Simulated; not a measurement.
Reactions of CH6F2GeSi, SMILES `[CH3][GeH]([F])[SiH2]F`.

Computed with an electronic-structure code on PBE0-D4/def2-TZVP structures; ΔE is electronic, products minus reactants. CCSD(T)/CBS adds triple-zeta CCSD(T) − MP2 to the extrapolated MP2 energy (def2 sets, frozen cores). This one scheme is used for every species. Functionals use def2-TZVPP. For Ge outer-core shells are correlated without core-valence functions, which leaves a few kJ/mol of doubt a bond. Scalar relativity is left out up to krypton. Each species was taken in one conformer, which may not be the lowest.

```csv
reaction,CCSD(T)/CBS(def2) (eV)
`[CH3][GeH]([F])[SiH2]F` + HCl → `[CH3][GeH]([F])[Cl]` + `F[SiH3]`,?
`[CH3][GeH]([F])[SiH2]F` + `[SiH3]N[SiH3]` → `F[SiH2]N([SiH3])[SiH3]` + `[CH3][GeH2][F]`,-0.85
`[CH3][GeH]([F])[SiH2]F` + HCl → `F[SiH2][GeH]([F])[Cl]` + CH₄,?
`[CH3][GeH]([F])[SiH2]F` → `[CH3][GeH]` + `F[SiH2]F`,0.76
`[CH3][GeH]([F])[SiH2]F` + `CC(C)(C)N` → `[CH3][GeH]([F])[NH]C(C)(C)C` + `F[SiH3]`,-0.32
`[CH3][GeH]([F])[SiH2]F` + `CN[SiH2]F` → `CN([SiH2]F)[SiH2]F` + `[CH3][GeH2][F]`,-0.77
`[CH3][GeH]([F])[SiH2]F` → `[CH3][Ge]([F])([F])[SiH3]`,0.38
`[CH3][GeH]([F])[SiH2]F` → `C[SiH2]F` + `[F][GeH]`,?
`[CH3][GeH]([F])[SiH2]F` → `[CH3][GeH]([F])[F]` + `[SiH2]`,2.97
`[CH3][GeH]([F])[SiH2]F` + `N=C=O` → `[CH3][GeH]([F])[N]=C=O` + `F[SiH3]`,-0.64
```

(1) Fill in the missing values. (An estimate is asked.)

Largest T1 diagnostic: 0.018, for `N=C=O`.

Answers

(1) The calculation gave: `[CH3][GeH]([F])[SiH2]F` + HCl → `[CH3][GeH]([F])[Cl]` + `F[SiH3]`: -0.88 eV; `[CH3][GeH]([F])[SiH2]F` + HCl → `F[SiH2][GeH]([F])[Cl]` + CH₄: -0.87 eV; `[CH3][GeH]([F])[SiH2]F` → `C[SiH2]F` + `[F][GeH]`: +1.09 eV.

Wall-clock times of runs on species here (2 to 22 atoms): PBE0-D4/def2-TZVPP single point (22 runs), 0.2 to 11 s each on 2 to 6 threads, plus one NVIDIA H100 GPU for 2 of the runs; PBE0-D4/def2-TZVP vibrational analysis (17 runs), 0.9 s to 5.1 min each on 2 to 4 threads. They ran on various AMD EPYC and Arm Neoverse processors (where recorded). Some hosts and some GPUs were shared with other jobs. The program was a development build.
